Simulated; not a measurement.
The numbers below are computed, except where a source is named.
Polarisability of the dubnium ion Db+, [Rn] 5f14 6d2 7s2, at imaginary frequency. Code: a radial shooting solver on a logarithmic mesh with Libxc functionals. Model: scalar-relativistic Kohn-Sham, LB94 model potential, spin-polarised, spherical densities, finite nucleus; open shells are filled with parallel spins first (spin-orbit coupling, left out, can overturn this in heavy ions); Fermi nuclear charge, rms radius 5.96 fm (estimated from 0.836 A^(1/3) + 0.57 fm). Response by self-consistent Sternheimer equations with the Hartree and adiabatic LDA kernel, the relativistic mass of each level held fixed and spin-orbit coupling left out.

| w (hartree) | alpha1(iw) (bohr^3) |
|---|---|
| 0.00266 | 33.91 |
| 0.0143 | 33.85 |
| 0.0360 | 33.51 |
| 0.0697 | 32.45 |
| 0.118 | 30.12 |
| 0.186 | 26.18 |
| 0.280 | 20.97 |
| 0.413 | 15.51 |
| 0.605 | 10.77 |
| 0.892 | 7.146 |
| 1.35 | 4.535 |
| 2.12 | 2.681 |
| 3.59 | 1.391 |
| 6.94 | 0.5550 |
| 17.5 | 0.1264 |

Static values: alpha1 = 33.92 bohr^3 (5.026 angstrom^3; uncoupled 62.03). C6 = 347.1, triple-dipole C9 = 8042 atomic units. One-pole (London) frequency 4 C6 / (3 alpha1^2) = 0.402 hartree, against 0.595 for minus the highest occupied eigenvalue.

Timing: the run behind this took 10 s of wall time on one thread (processor not recorded).
